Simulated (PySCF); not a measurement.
Ionisation energy of Np(51+) by level of theory

Np(51+) [Kr] 4d6 (5D) → Np(52+) [Kr] 4d5 (6S), as a difference of total energies. All numbers are calculated (PySCF 2.14, the spin-free X2C one-electron Hamiltonian (Gaussian nucleus), in an uncontracted even-tempered set (18 s from 6.9 bohr⁻², ratio 2.5; 14 p from 9 bohr⁻², ratio 2.5; 8 d from 9 bohr⁻², ratio 2.5; 4 f from 40 bohr⁻², ratio 2.7; 3 g from 60 bohr⁻², ratio 2.7)). Correlated levels: outer shells: [Ar] 3d10 frozen; virtual orbitals above 40 to 60 times the deepest correlated orbital energy dropped. The calculations carry no spin-orbit coupling.

```json
{"method": "UHF", "ionisation energy (eV)": "2983.2"}
{"method": "LDA", "ionisation energy (eV)": "2986.9"}
{"method": "PBE", "ionisation energy (eV)": "2987.1"}
{"method": "PBE0", "ionisation energy (eV)": "2986.7"}
{"method": "r2SCAN", "ionisation energy (eV)": "2985.9"}
{"method": "MP2 (outer shells)", "ionisation energy (eV)": "2983.6"}
{"method": "SCS-MP2 (outer shells)", "ionisation energy (eV)": "2983.7"}
```

Spin-orbit coupling is strong in these open shells (close to jj coupling). The scalar numbers leave it out and a first-order estimate fails, so it can dominate the gap to the real levels.

Breit and QED terms and the two-electron picture change are absent.

For comparison: 2969 ± 4 eV (theoretical estimate listed by NIST; NIST Atomic Spectra Database, ionization energies).
